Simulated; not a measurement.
Reactions of `O[AsH][SiH3]`.

Program: an electronic-structure code. Geometries: PBE0-D4/def2-TZVP. ΔE: electronic, gas phase. CCSD(T)/CBS is the MP2 limit (def2-TZVPP, def2-QZVPP) plus CCSD(T) − MP2 in def2-TZVPP, frozen cores. This one scheme is used for every species. Functionals use def2-TZVPP. B3LYP here is the variant with VWN-RPA as its local correlation; programs differ in this. For As, Ge outer-core shells are correlated without core-valence functions, which leaves a few kJ/mol of doubt a bond. Scalar relativity is left out up to krypton. One conformer a species, not always the lowest.

```tsv
reaction	CCSD(T)/CBS(def2) (eV)
`O[AsH][SiH3]` + `OC1CC1` → `OC1([SiH3])CC1` + `O[AsH2]`	?
`O[AsH][SiH3]` + H₂O → `O[AsH]O` + SiH₄	?
`O[AsH][SiH3]` + GeH₄ → `O[AsH][GeH3]` + SiH₄	-0.11
`O[AsH][SiH3]` + `CO[SiH](C)O` → `CO[AsH][SiH3]` + `C[SiH](O)O`	-0.07
`O[AsH][SiH3]` + CH₃OH → `CO[AsH][SiH3]` + H₂O	-0.09
`O[AsH][SiH3]` + `FBO[SiH3]` → `FBO[SiH2][SiH3]` + `O[AsH2]`	0.27
`O[AsH][SiH3]` + `NCOC=O` → `O=COC[SiH3]` + `N[AsH]O`	?
`O[AsH][SiH3]` + `C#CN` → `C#CN[AsH][SiH3]` + H₂O	-0.05
`O[AsH][SiH3]` + NH₃ → `N[AsH][SiH3]` + H₂O	0.03
`O[AsH][SiH3]` + H₂ → `[SiH3][AsH2]` + H₂O	-0.69
```

(1) Fill in the missing values. (Estimate.)

Largest T1 diagnostic: 0.015, for `O=COC[SiH3]`.

Answers

(1) Computed: `O[AsH][SiH3]` + `OC1CC1` → `OC1([SiH3])CC1` + `O[AsH2]`: +0.31 eV; `O[AsH][SiH3]` + H₂O → `O[AsH]O` + SiH₄: +0.13 eV; `O[AsH][SiH3]` + `NCOC=O` → `O=COC[SiH3]` + `N[AsH]O`: -0.06 eV.

Wall-clock times of runs on species here (2 to 13 atoms): PBE0-D4/def2-TZVPP single point (24 runs), 0.05 to 13 s each on 2 to 4 threads, plus one NVIDIA H100 GPU for one of the runs; PBE0-D4/def2-TZVP vibrational analysis (20 runs), 0.15 s to 13 min each on 2 to 4 threads. They ran on various AMD EPYC, Arm Neoverse and Intel Xeon processors (where recorded). Some hosts and some GPUs were shared, and the program was a development build.
